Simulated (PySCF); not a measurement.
# The third ionisation energy along group 16

All values are computed (PySCF 2.14, energy differences of UHF-based or UKS calculations, no spin-orbit coupling). Values in eV. The last column holds reference values (NIST; (s) semi-empirical, (t) theoretical, else measured). Unmarked ones compare directly (S terms, centres of terms, or small fine structure); those marked * lie between the lowest fine-structure levels and include a spin-orbit shift.

```
                                 element                                   configurations     UHF     LDA     PBE  MP2 (valence)  SCS-MP2 (valence)  MP2 (valence and next inner shell)           reference
     O (aug-cc-pwCVQZ, non-relativistic)                      [He] 2s2 2p2 → [He] 2s2 2p1  54.608  55.421  55.269         55.050             54.894                              55.115        54.936 (s) *
     S (aug-cc-pwCVQZ, non-relativistic)                      [Ne] 3s2 3p2 → [Ne] 3s2 3p1  34.159  34.880  34.833         34.689             34.592                              34.756  34.86 ± 0.04 (s) *
Se (aug-cc-pwCVQZ-PP with ECP10MDF, ECP)            [Ar] 3d10 4s2 4p2 → [Ar] 3d10 4s2 4p1  30.995  31.641  31.468         31.440             31.363                              31.663    31.697 ± 0.019 *
Te (aug-cc-pwCVQZ-PP with ECP28MDF, ECP)            [Kr] 4d10 5s2 5p2 → [Kr] 4d10 5s2 5p1  26.969     n/a     n/a         27.350             27.287                              27.652      27.84 ± 0.04 *
Po (aug-cc-pwCVQZ-PP with ECP60MDF, ECP)  [Xe] 4f14 5d10 6s2 6p2 → [Xe] 4f14 5d10 6s2 6p1  25.599  26.355  26.113         25.925             25.868                              26.281    27.3 ± 0.7 (s) *
```

For Po a determinant mixes LS terms or the coupling is close to jj, so these rows are model values.

"Valence" correlates the outer s and p shells and, in groups 3 to 12 and the f block, the outer d or f shell, open or full, or the next shell where the ion has no valence electron left; the wider scheme adds the next inner shell.
